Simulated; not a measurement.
Reactions of `C[SiH2]CC=S`.

Program: an electronic-structure code. Geometries: PBE0-D4/def2-TZVP. ΔE: electronic, gas phase. CCSD(T)/CBS adds triple-zeta CCSD(T) − MP2 to the extrapolated MP2 energy (def2 sets, frozen cores). This one scheme is used for every species. DFT in def2-TZVPP. Elements past krypton have def2 core potentials. For Ga, Se, Sn outer-core shells are correlated without core-valence functions, which leaves a few kJ/mol of doubt a bond. Scalar relativity is left out up to krypton. One conformer a species, not always the lowest.

| reaction | CCSD/CBS(def2) (kcal/mol) | r2SCAN-D4 (kcal/mol) | CCSD(T)/CBS(def2) (kcal/mol) |
| --- | --- | --- | --- |
| `C[SiH2]CC=S` + `[SH][SnH3]` → `C[SiH2][SnH2][SH]` + `CC=S` | -7.6 | -6.3 | -7.5 |
| `C[SiH2]CC=S` + `C[SeH]` → `C[SiH2][Se]C` + `CC=S` | -15.0 | -14.0 | -14.9 |
| `C[SiH2]CC=S` + CH₃OH → `COCC=S` + `C[SiH3]` | 19.4 | 19.8 | 19.7 |
| `C[SiH2]CC=S` + `S[SiH2][GaH2]` → `C[SiH2]S[SiH2][GaH2]` + `CC=S` | -16.5 | -16.0 | -17.0 |
| `C[SiH2]CC=S` + `[SH][GaH2]` → `C[SiH2][S][GaH2]` + `CC=S` | -15.2 | -14.2 | -15.2 |
| `C[SiH2]CC=S` + `CO[SiH](F)[SeH]` → `CO[Si](C)(F)[SeH]` + `[SiH3]CC=S` | -2.4 | -2.4 | -2.4 |
| `C[SiH2]CC=S` + `N[SiH2][SiH3]` → `CN[SiH2][SiH3]` + `[SiH3]CC=S` | 20.4 | 20.8 | 20.5 |
| `C[SiH2]CC=S` + `OC(F)F` → `C[SiH2]OC(F)F` + `CC=S` | -20.6 | -18.9 | -19.7 |
| `C[SiH2]CC=S` + `[OH][AlH2]` → `[OH][AlH][CH]=S` + `C[SiH2]C` | -6.6 | -4.6 | -6.3 |
| `C[SiH2]CC=S` + H–F → `C[SiH2]CF` + `C=S` | 24.3 | 24.6 | 25.4 |

Largest T1 diagnostic: 0.016, for `C=S`.

Wall-clock times of runs on species here (2 to 14 atoms): PBE0-D4/def2-TZVPP single point (26 runs), 0.15 to 8 s each on 2 to 4 threads, plus one NVIDIA H100 GPU for 2 of the runs; PBE0-D4/def2-TZVP vibrational analysis (22 runs), 1.2 s to 3.3 min each on 2 to 4 threads, plus one NVIDIA H100 GPU for 2 of the runs. They ran on various AMD EPYC, Arm Neoverse and Intel Xeon processors (where recorded). Some hosts and some GPUs were shared with other jobs. The program was a development build.
